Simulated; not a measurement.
The numbers below are computed, except where a source is named.
Kinetic energies: the exact non-interacting value of the Kohn-Sham orbitals and orbital-free approximations, as 100 (|E| - |E exact|)/|E exact|, negative where the magnitude is too small. Species: Cr [Ar] 3d5 4s1; Ar [Ar]. Code: a radial shooting solver on a logarithmic mesh with Libxc functionals. Model: non-relativistic Kohn-Sham, PBE, spin-polarised, spherical densities, point nucleus. Every spin shell is full or empty, so the densities are truly spherical. Functionals are evaluated on that one density, not self-consistently.

\begin{tabular}{lrr}
functional & Cr & Ar \\ \hline
exact (hartree) & 1043.36 & 526.733 \\
Thomas-Fermi & -6.70 & -7.05 \\
von Weizsacker & -46.58 & -41.56 \\
TF + vW & +46.72 & +51.39 \\
TF + vW/9 & -0.77 & -0.56 \\
TF + vW/5 & +3.98 & +4.64 \\
LC94 & -0.02 & +0.16 \\
APBEK & +0.09 & +0.29 \\
revAPBEK & +0.37 & +0.62 \\
Perdew 92 & -0.76 & -0.54 \\
Pearson & -1.36 & -1.42 \\
LKT & +25.85 & +29.12 \\
PG1 & +20.64 & +23.47 \\
Ernzerhof & -0.30 & +0.01 \\
\end{tabular}

Of two timed runs behind this, the shorter took 0.26 s of wall time and the longer 0.33 s, on one thread (processor not recorded).
